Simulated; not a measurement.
**Match the barriers**

Saddle point of CH₁₆O₂Si₅, closed shell (Si₄H₁₀O ([OH][Si]([SiH3])([SiH3])[SiH3]) + CH₆OSi ([CH3][O][SiH3]) → Si₅H₁₂O ([SiH3][O][Si]([SiH3])([SiH3])[SiH3]) + CH₄O ([CH3][OH]); bonds formed: Si1–O5, O2–H4; bonds broken: Si1–O2, H4–O5), PBE0-D4/def2-TZVP structure:

| atom | x (Å) | y (Å) | z (Å) |
| --- | --- | --- | --- |
| Si1 | -1.0344 | -0.0611 | -2.0154 |
| O2 | -2.3170 | 0.7137 | -0.9976 |
| C3 | -2.9721 | 1.9262 | -1.3325 |
| H4 | -1.5991 | 0.5777 | -0.1506 |
| O5 | -0.4902 | -0.0709 | -0.1150 |
| Si6 | 0.8359 | -0.4793 | 0.7690 |
| Si7 | 2.3892 | -1.6881 | -0.5110 |
| Si8 | 1.9207 | 1.4351 | 1.5860 |
| Si9 | 0.2333 | -1.8105 | 2.6039 |
| H10 | -0.9297 | -1.5403 | -2.0373 |
| H11 | -1.8583 | 0.1997 | -3.2563 |
| H12 | 0.1931 | 0.7144 | -2.3370 |
| H13 | -2.3185 | 2.7828 | -1.1521 |
| H14 | -3.8748 | 2.0125 | -0.7284 |
| H15 | -3.2382 | 1.8876 | -2.3894 |
| H16 | 1.8204 | -2.9707 | -1.0081 |
| H17 | 3.5509 | -1.9966 | 0.3698 |
| H18 | 2.8790 | -0.9030 | -1.6772 |
| H19 | 3.0609 | 1.0376 | 2.4574 |
| H20 | 0.9830 | 2.2670 | 2.3932 |
| H21 | 2.4441 | 2.2806 | 0.4770 |
| H22 | -0.4025 | -3.0823 | 2.1624 |
| H23 | -0.7259 | -1.0941 | 3.4911 |
| H24 | 1.4501 | -2.1379 | 3.3980 |

Program: an electronic-structure code. Basis: def2-TZVPP, with def2-QZVPP for the basis limit. Cores are frozen in the correlated methods. Extrapolation: Hartree–Fock as exp(−7.88 √X), correlation as X^−2.97. Four methods, as single points on the PBE0-D4 structures, gave these electronic barriers from the start structure: 67.5, 106.7, 116.6, 165.4 kJ/mol.

Task: The methods were, in alphabetical order, CCSD(T), HF, PBE0-D4, SPW92. Which gave which? (Judge from chemistry; the calculation decides.)

Result: The calculation gives: SPW92 67.5; PBE0-D4 106.7; CCSD(T) 116.6; HF 165.4 kJ/mol. For comparison, CCSD(T) at an estimated basis limit (MP2 extrapolated from triple and quadruple zeta, plus CCSD(T) − MP2 in triple zeta) gives 116.0 kJ/mol.

No T1 diagnostic of these runs exceeds 0.014.

Labels in which every atom is bracketed show which atoms are joined, not bond orders.

For scale, one of the runs: CCSD(T)/def2-TZVPP, 527 basis functions, launched by `dft run in.yaml --threads 4 --pin off --events-out ev --progress --plain --max-ram 41984MiB --backend cuda --devices 0, --max-vram 37GiB`. The run took 45 s on 4 CPU threads of an AMD EPYC 7R13 and a share of one NVIDIA H100 (shared host), with 2.5 GiB of host memory at its peak.
